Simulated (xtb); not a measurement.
BH₂Cl, SMILES BCl. All values are semi-empirical tight-binding results from xtb (GFN2-xTB unless named), good for trends rather than for accurate numbers. The structure is a stationary point at GFN2-xTB.

Optimised geometry:

```xyz
4

B      0.0000     0.0000     1.1384
H      0.0000    -1.0250     1.7064
H      0.0000     1.0250     1.7064
Cl     0.0000     0.0000    -0.5356
```

Computed properties:
The point group as xtb finds it comes out as C2v and the orbital gap is 3.86 eV. The dipole moment is 0.99 D and the zero-point energy comes out as 12.8 kcal/mol. The G − E(el) at 298.15 K (modified RRHO) is -1.4 kcal/mol. The static polarisability (D4 model) comes out as 29.2 bohr³ and the solvation energy, GFN2-xTB/ALPB(water) comes out as -0.8 kcal/mol. The solvation energy, GFN2-xTB/ALPB(dmso) is -2.0 kcal/mol.

Computed atomic charges and the Wiberg bond orders between heavy atoms:
charges (e) B1 0.31, H2 -0.07, H3 -0.07, Cl4 -0.17. Bond orders B1–Cl4 1.28.
